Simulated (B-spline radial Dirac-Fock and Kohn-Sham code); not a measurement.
**Binding energies of U⁴⁰⁺**

System: uranium as U⁴⁰⁺, [Kr] 4d10 4f6; nuclear rms radius 5.8571 fm (A = 238).

Input of the calculation (task.json; shells as n, l, electrons):

```json
{"items": [{
  "Z": 92,
  "q": 40,
  "cfg": [[1, 0, 2], [2, 0, 2], [2, 1, 6], [3, 0, 2], [3, 1, 6], [3, 2, 10], [4, 0, 2], [4, 1, 6], [4, 2, 10], [4, 3, 6]],
  "A": 238,
  "rrms": 5.8571,
  "do": ["binding"]
}]}
```

Launch: `python xray_run.py task.json out`

Model: Dirac-Fock (average of configuration) total-energy differences with a finite nucleus, the Breit interaction including its frequency dependence, and self-energy and vacuum-polarisation corrections. Program: a radial finite-basis atomic code. No correlation. Energies are counted from the vacuum level.

All terms are in eV, carry their sign (relaxation lowers the binding energy) and add up to the binding energy; ⟨r⟩ is the mean radius of the orbital in the initial state.

| subshell | −ε (Koopmans) | relaxation | Gaunt | retardation | self-energy | vacuum polarisation | binding energy | ⟨r⟩ (bohr) |
| --- | --- | --- | --- | --- | --- | --- | --- | --- |
| K | 118032.9 | -79.73 | -531.31 | 51.30 | -341.35 | 85.16 | 117216.9 | 0.014 |
| L1 | 23519.9 | -38.62 | -65.52 | 5.15 | -55.83 | 13.42 | 23378.5 | 0.057 |
| L2 | 22711.7 | -44.27 | -110.05 | 10.64 | -4.92 | 1.57 | 22564.7 | 0.046 |
| L3 | 18879.0 | -38.39 | -70.24 | 16.65 | -5.17 | -0.39 | 18781.5 | 0.056 |
| M1 | 7178.4 | -14.47 | -13.73 | 1.11 | -13.27 | 3.17 | 7141.2 | 0.146 |
| M2 | 6813.7 | -15.80 | -22.62 | 1.83 | -1.54 | 0.42 | 6776.0 | 0.138 |
| M3 | 5913.0 | -13.30 | -14.22 | 3.49 | -1.43 | -0.11 | 5887.4 | 0.156 |
| M4 | 5341.7 | -16.24 | -10.41 | 1.02 | 0.78 | -0.13 | 5316.7 | 0.134 |
| M5 | 5160.2 | -15.36 | -7.51 | 1.11 | 0.32 | -0.12 | 5138.6 | 0.139 |
| N1 | 2908.9 | -2.83 | -4.00 | 0.38 | -3.88 | 0.93 | 2899.5 | 0.309 |
| N2 | 2742.5 | -3.00 | -6.36 | 0.56 | -0.44 | 0.13 | 2733.4 | 0.306 |
| N3 | 2480.0 | -2.34 | -3.91 | 1.04 | -0.42 | -0.03 | 2474.3 | 0.335 |
| N4 | 2214.4 | -2.63 | -2.63 | 0.30 | 0.21 | -0.04 | 2209.6 | 0.326 |
| N5 | 2163.4 | -2.39 | -1.83 | 0.33 | 0.08 | -0.03 | 2159.5 | 0.335 |
| N6,7 | 1837.8 | -2.94 | -0.47 | 0.07 | 0.16 | -0.02 | 1834.6 | 0.313 |

For the deepest level, K (1s), the Breit terms make up -0.410 % of the binding energy, QED -0.219 % and orbital relaxation -0.068 %.

Spin-orbit splittings: 2p 3783.3 eV, 3p 888.6 eV, 3d 178.1 eV, 4p 259.0 eV, 4d 50.04 eV.

Going to the tabulated ground configuration of the next ion removes an electron from N6,7 (4f), computed at 1834.6 eV. NIST lists 1830 ± 90 eV as the ionisation energy of this species (theoretical), -4.59 eV from the computed value, within the stated uncertainty.
